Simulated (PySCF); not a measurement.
## Magnetic susceptibility: SMILES CC(C)SCCCF, C₆H₁₃FS

Geometry:
```
atom   x (Å)   y (Å)   z (Å)
  C1   1.911   1.529  -0.290
  C2   1.528   0.083  -0.023
  C3   2.747  -0.794   0.211
  S4   0.445  -0.020   1.468
  C5  -1.179   0.365   0.736
  C6  -1.844  -0.866   0.136
  C7  -3.184  -0.519  -0.497
  F8  -3.003   0.327  -1.566
  H9   2.481   1.926   0.547
 H10   1.027   2.149  -0.429
 H11   2.519   1.594  -1.191
 H12   0.936  -0.312  -0.852
 H13   3.395  -0.773  -0.664
 H14   3.308  -0.434   1.070
 H15   2.448  -1.822   0.402
 H16  -1.037   1.140  -0.016
 H17  -1.779   0.768   1.552
 H18  -2.006  -1.614   0.912
 H19  -1.197  -1.302  -0.629
 H20  -3.840   0.004   0.207
 H21  -3.685  -1.411  -0.887
```

Method used: GIAO KT3/pcSseg-1 magnetisability, rotational g tensor and spin-rotation constants, non-relativistic, gas phase in PySCF. Geometry: GFN2-xTB.

Question: How diamagnetic is it, and how anisotropic?

Answer: Isotropic -1544 × 10⁻³⁰ J/T², or -93.0 × 10⁻⁶ cm³/mol; principal values -1594, -1548, -1489 × 10⁻³⁰ J/T², anisotropy 91 × 10⁻³⁰ J/T² (root of half the summed squared differences of the principal values). The susceptibility is in cgs units.

Question: Split it along the inertial axes a, b, c into diamagnetic and paramagnetic parts about the centre of mass, with the quadrupole moment.

Answer: 
```csv
axis,χ (10⁻⁶ cm³/mol),diamagnetic (10⁻⁶ cm³/mol),paramagnetic (10⁻⁶ cm³/mol),summed x² of all electrons (Å²),quadrupole Θ (D Å)
a,-92.8,-553.2,460.4,356.4,+2.27
b,-95.6,-1734.3,1638.7,78.0,-3.17
c,-90.5,-1843.3,1752.8,52.3,+0.90
```
Anisotropies 2χaa − χbb − χcc = +0.5 and 2χbb − χaa − χcc = -7.9 × 10⁻⁶ cm³/mol. Θ is traceless in Buckingham's convention.

Question: And the rotational g tensor?

Answer: 
```tsv
axis	rotational constant (GHz)	g	nuclear part	electronic part
a	2.8689	-0.0153	0.6052	-0.6205
b	0.7417	-0.0019	0.5691	-0.5710
c	0.6878	-0.0042	0.5622	-0.5664
```
Asymmetric top; isotopes 12C, 19F, 1H, 32S; no vibrational averaging.

The PySCF run behind this (21 atoms in its input) took 1.7 min (wall time) on one thread of Arm Neoverse N1, with a peak memory of 0.81 GiB. The host was shared, so the time is rough.
